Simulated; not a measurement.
Ra I, 88 electrons, occupied as [Xe] 4f14 5d10 6s1.75 6p6 7s2 7p0.25 (fractional occupations, a model configuration). Calculated with a radial shooting solver on a logarithmic mesh with Libxc functionals: Dirac Kohn-Sham, BLYP, spin-unpolarised, spherical densities, finite nucleus; open shells fill j = l - 1/2 first; Fermi nuclear charge, rms radius 5.7211 fm.

Spin-orbit splittings of the eigenvalues, e(l+1/2) - e(l-1/2), with zeta = 2 splitting/(2l+1) and mean radii in bohr:

[
 {"shell": "2p", "occ.": "6", "splitting (eV)": "3076", "zeta (eV)": "2050", "<r> j=l-1/2": "0.04921", "<r> j=l+1/2": "0.05889"},
 {"shell": "3p", "occ.": "6", "splitting (eV)": "700.1", "zeta (eV)": "466.7", "<r> j=l-1/2": "0.1480", "<r> j=l+1/2": "0.1655"},
 {"shell": "3d", "occ.": "10", "splitting (eV)": "145.2", "zeta (eV)": "58.08", "<r> j=l-1/2": "0.1431", "<r> j=l+1/2": "0.1484"},
 {"shell": "4p", "occ.": "6", "splitting (eV)": "178.2", "zeta (eV)": "118.8", "<r> j=l-1/2": "0.3429", "<r> j=l+1/2": "0.3786"},
 {"shell": "4d", "occ.": "10", "splitting (eV)": "33.11", "zeta (eV)": "13.25", "<r> j=l-1/2": "0.3779", "<r> j=l+1/2": "0.3889"},
 {"shell": "4f", "occ.": "14", "splitting (eV)": "8.232", "zeta (eV)": "2.352", "<r> j=l-1/2": "0.3850", "<r> j=l+1/2": "0.3907"},
 {"shell": "5p", "occ.": "6", "splitting (eV)": "39.16", "zeta (eV)": "26.11", "<r> j=l-1/2": "0.7679", "<r> j=l+1/2": "0.8493"},
 {"shell": "5d", "occ.": "10", "splitting (eV)": "5.561", "zeta (eV)": "2.224", "<r> j=l-1/2": "0.9787", "<r> j=l+1/2": "1.010"},
 {"shell": "6p", "occ.": "6", "splitting (eV)": "5.763", "zeta (eV)": "3.842", "<r> j=l-1/2": "1.903", "<r> j=l+1/2": "2.158"},
 {"shell": "7p", "occ.": "0.25", "splitting (eV)": "0.4075", "zeta (eV)": "0.2716", "<r> j=l-1/2": "6.166", "<r> j=l+1/2": "7.133"}
]

Run time: the calculation behind this took 0.18 s on one thread (processor not recorded).
